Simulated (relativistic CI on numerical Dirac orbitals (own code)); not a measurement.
Level scheme of Np⁷⁹⁺

Method of calculation: Dirac-Coulomb-Breit CI, KLI orbitals optimised for each configuration, model QED (radiative potential, 1s self-energy scaled to tabulated hydrogen-like ionisation energies), unscaled Slater integrals (own radial code, finite nucleus).

Configurations in the expansion (outside the closed core [Ne]): 3s2 3p2, 3s2 3p 3d, 3s 3p3, 3s2 3d2, 3p4, 3s 3p2 3d, 3p2 3d2, 3s 3p 3d2, 3p3 3d, 3s2 3d 4s, 3s2 3d 4p, 3s2 3p 4s, 3s 3p 3d 4s, 3p3 4s, 3s2 3p 4p, 3s 3p 3d 4p, 3p3 4p, 3s2 3p 4d, 3s2 3p 4f, 3p2 3d 4s, 3s 3p2 4s, 3p2 3d 4p, 3s 3p2 4p, 3s 3p2 4d, 3s 3p2 4f, 3s2 4s2, 3s2 3p 5s, 3s2 4s 4p, 3s2 3p 5p, 3s2 3p 5d, 3s2 3p 5f, 3s2 4p2, 3s2 3p 5g, 3s 3p 4s2, 3s 3p 4s 4p, 3s 3p2 5s. Levels of other configurations are missing.

```csv
No.,Configuration,Term,J,E (Ry),%,Landé g
41,3s 3p2(1D)<2D> 3d,3D,2,204.122,26,1.286
42,3s2 3p 3d,1P°,1,204.424,61,1.068
43,3s 3p2(3P)<2P> 3d,3F,2,206.459,25,0.966
44,3s 3p2(1D)<2D> 3d,3D,1,206.818,38,0.985
45,3s 3p2(1D)<2D> 3d,3P,0,207.098,33,
46,3s2 3d2,3F,2,210.509,38,0.866
47,3s2 3d2,3P,0,213.078,39,
48,3s 3p2(3P)<4P> 3d,5D,4,215.335,46,1.368
49,3s 3p2(3P)<4P> 3d,3P,2,217.450,33,1.344
50,3s 3p2(1D)<2D> 3d,3G,5,217.639,63,1.249
51,3s 3p2(3P)<4P> 3d,3F,3,218.376,39,1.300
52,3s 3p2(1D)<2D> 3d,3D,3,219.438,62,1.269
53,3s 3p2(3P)<4P> 3d,3P,1,219.632,33,1.156
54,3s 3p2(1D)<2D> 3d,3F,4,219.837,43,1.161
55,3s 3p<3P°> 3d2(3F),5G°,2,219.859,26,0.775
56,3s 3p2(1D)<2D> 3d,1D,2,220.202,34,1.103
57,3s 3p2(3P)<2P> 3d,3D,3,220.810,37,1.170
58,3s 3p2(3P)<2P> 3d,3F,4,221.084,51,1.146
59,3s 3p2(3P)<4P> 3d,3D,1,221.333,32,1.031
60,3p3(2P°) 3d,3P°,0,221.645,46,
61,3s 3p 3d2,3G°,3,222.123,15,1.001
62,3s 3p<3P°> 3d2(3F),5G°,2,222.190,28,0.767
63,3p3(2P°) 3d,3D°,1,222.464,31,1.029
64,3s 3p2 3d,3P,2,222.598,21,1.166
65,3s 3p2(3P)<4P> 3d,3D,1,222.616,24,1.221
66,3s 3p2(3P)<2P> 3d,1F,3,222.668,33,1.107
67,3s 3p2(3P)<4P> 3d,3P,0,222.873,51,
68,3p3(2P°) 3d,3F°,3,223.731,13,1.016
69,3s 3p2(3P)<2P> 3d,3D,2,223.732,33,1.160
70,3s2 3d2,3F,3,226.283,65,1.065
```

Energies count from the lowest computed level; ° marks odd parity. Percentages are summed over parent terms; the parents shown are those of the largest component, closed shells are left out there, and <> holds an intermediate term.

The mean weight of the leading LS term, summed over parents, in these 30 levels is 37 %, and that of the leading jj configuration (from the same eigenvectors) 80 %, so the LS labels are nominal.

At this charge energies of transitions that change n are usually good to better than 1 %, and those within a shell (Δn = 0) to a few per cent.

LS names give the leading component of a level, which can be under half, so a name can repeat, a term be missing and a line seem to break the LS rules.

Time and hardware: the run behind this took 2.2 s of wall time on one thread (processor not recorded).
